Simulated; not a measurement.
`NC(F)[SiH3]` + `O[SiH2]F` → `NC(F)O[SiH2]F` + SiH₄  (substitution at a C–Si bond)

Computed with an electronic-structure code on PBE0-D4/def2-TZVP structures; ΔE is electronic, products minus reactants. CCSD(T)/CBS adds triple-zeta CCSD(T) − MP2 to the extrapolated MP2 energy (def2 sets, frozen cores). This one scheme is used for every species. Functionals use def2-TZVPP. B3LYP here is the variant with VWN-RPA as its local correlation; programs differ in this. One conformer a species, not always the lowest.

`NC(F)[SiH3]`:

Z-matrix (Å, degrees):
```
C
F 1 1.424
Si 1 1.905 2 107.5
N 1 1.404 2 112.9 3 -123.3
H 1 1.095 2 104.9 3 118.2
H 3 1.484 1 110.0 2 45.0
H 3 1.488 1 108.0 2 -75.0
H 3 1.485 1 109.4 2 165.8
H 4 1.010 1 113.5 2 64.1
H 4 1.011 1 113.8 2 -62.9
```

`O[SiH2]F`:

Z-matrix (Å, degrees):
```
Si
F 1 1.596
O 1 1.630 2 111.0
H 1 1.482 2 106.0 3 121.4
H 1 1.474 2 108.2 3 -116.3
H 3 0.958 1 119.1 2 71.8
```

`NC(F)O[SiH2]F`:

```xyz
11

N     1.546   -0.576   -1.212
C     0.459   -0.670   -0.340
F     0.852   -0.872    0.998
O    -0.261    0.499   -0.382
Si   -1.377    1.004    0.709
F    -2.507   -0.111    0.866
H     2.116    0.235   -1.007
H     2.107   -1.416   -1.205
H    -0.159   -1.540   -0.580
H    -0.800    1.237    2.046
H    -1.975    2.210    0.108
```

SiH₄:

Z-matrix (Å, degrees):
```
Si
H 1 1.485
H 1 1.485 2 109.5
H 1 1.485 2 109.5 3 -120.0
H 1 1.485 2 109.5 3 120.0
```

| level | ΔE (kcal/mol) |
| --- | --- |
| PBE-D4 | 4.2 |
| B3LYP-D4 | 2.9 |
| ωB97X-V | 2.0 |
| ωB97M-V | 2.8 |
| PBE | 4.4 |
| SCS-MP2/def2-TZVPP | 2.6 |
| CCSD/def2-TZVPP | 2.1 |
| SCS-MP2/def2-QZVPP | 3.7 |

**Question.** What does CCSD(T)/CBS give? (An estimate is asked.)

**Answer.** Computed: +4.0 kcal/mol. The listed levels differ from it by 0.2, -1.1, -2.0, -1.2, 0.4, -1.4, -1.9, -0.3 kcal/mol.

Largest T1 diagnostic among the species: 0.012.

From PBE to PBE0 (25 % exact exchange), in def2-TZVPP and without D4, ΔE moves by −1.0 kcal/mol. In def2-TZVPP, CCSD(T) changes the Hartree–Fock value by +3.4 kcal/mol (the triples alone add +0.2 kcal/mol) and MP2 changes it by +4.6 kcal/mol.

CCSD(T)/CBS has its own doubt, a few kJ/mol and more with outer-core shells, so smaller differences from it don't rank the levels.

Wall-clock times of runs on species here (5 to 11 atoms): PBE-D4/def2-TZVPP single point (4 runs), 0.6 to 3.3 s each on 2 to 4 threads; B3LYP-D4/def2-TZVPP single point (4 runs), 0.65 to 6 s each on 2 to 4 threads; wB97X-V/def2-TZVPP single point (4 runs), 1.9 to 11 s each on 2 to 4 threads; CCSD(T)/def2-QZVPP single point, 12 s on 2 threads; MP2/def2-QZVPP single point (3 runs), 7.5 to 29 s each on 2 to 4 threads; CCSD(T)/def2-TZVPP single point (4 runs), 1 s to 6.3 min each on 2 to 4 threads. The processor was Arm Neoverse V1 (where recorded). Some hosts were shared, and the program was a development build.
